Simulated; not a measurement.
Two structures of C2H9NSi, singlet, reached by relaxing down either side of one saddle point (PBE0-D4/def2-TZVP). Energies are electronic, without zero-point energy. Computed with an electronic-structure code (basis: def2-TZVPP and def2-QZVPP); correlated methods freeze the cores. Extrapolation: Hartree–Fock as exp(−7.88 √X), correlation as X^−2.97. First:

```xyz
13
angstrom
Si -1.0247 0.3368 0.2309
N 0.5779 0.7694 0.6835
C 1.6557 -0.1853 0.8224
C -1.0598 -0.4028 -1.4823
H -0.4739 -1.3243 -1.5306
H -1.6635 -0.6525 1.1574
H -1.8148 1.5969 0.2959
H 0.6799 1.5747 1.2801
H 1.5701 -0.9550 0.0509
H 2.6274 0.2967 0.6799
H 1.6707 -0.6977 1.7941
H -0.6587 0.2964 -2.2190
H -2.0862 -0.6532 -1.7635
```

Second:

```
atom    x (Å)    y (Å)    z (Å)
 Si1  -1.2560   0.3910  -0.0016
  N2   0.7169   0.7503   0.3864
  C3   1.4591  -0.4968   0.6160
  C4  -1.4851  -0.6177  -1.3678
  H5   1.0582   1.2071  -0.4554
  H6  -1.4714  -0.1332   1.3792
  H7  -1.5531   1.8517  -0.0776
  H8   0.8397   1.4015   1.1588
  H9   1.2227  -1.1736  -0.2069
 H10   2.5356  -0.3286   0.6715
 H11   1.1104  -0.9458   1.5456
 H12  -1.6227  -0.2097  -2.3623
 H13  -1.5542  -1.6961  -1.2860
```

Which bonds change from the first to the second?

C₂H₉NSi (CN[SiH2]C) → CH₄Si ([CH2][SiH2]) + CH₅N ([CH3][NH2]) (still joined by a long Si–N bond); bonds formed: N2–H5; bonds broken: C4–H5; bonds weakened to dative contacts: Si1–N2.

Give the saddle point's structure and its height above each. (Judge from chemistry; the value comes from the calculation.)

The calculation gives: 2.737 eV above the first and 0.530 eV above the second (CCSD(T) at an estimated basis limit (MP2 extrapolated from triple and quadruple zeta, plus CCSD(T) − MP2 in triple zeta)).
Si1  (-1.248, 0.249, 0.163)
N2  (0.619, 0.540, 0.180)
C3  (1.507, -0.367, 0.901)
C4  (-1.162, -0.246, -1.547)
H5  (0.339, 0.190, -0.939)
H6  (-1.437, -0.747, 1.254)
H7  (-1.789, 1.571, 0.587)
H8  (0.917, 1.508, 0.252)
H9  (1.216, -1.394, 0.668)
H10  (2.544, -0.227, 0.590)
H11  (1.437, -0.231, 1.982)
H12  (-1.564, 0.437, -2.294)
H13  (-1.378, -1.283, -1.798)
(Å)

T1 diagnostic: at most 0.013.

Labels in which every atom is bracketed show which atoms are joined, not bond orders.

For scale, one of the runs: CCSD(T)/def2-TZVPP, 261 basis functions, launched by `dft run in.yaml --threads 4 --pin off --events-out ev --progress --plain --max-ram 9574MiB`. Time: 2.1 min of wall clock on 4 CPU threads of an Arm Neoverse V2; the host was shared. Peak host memory: 6.2 GiB.
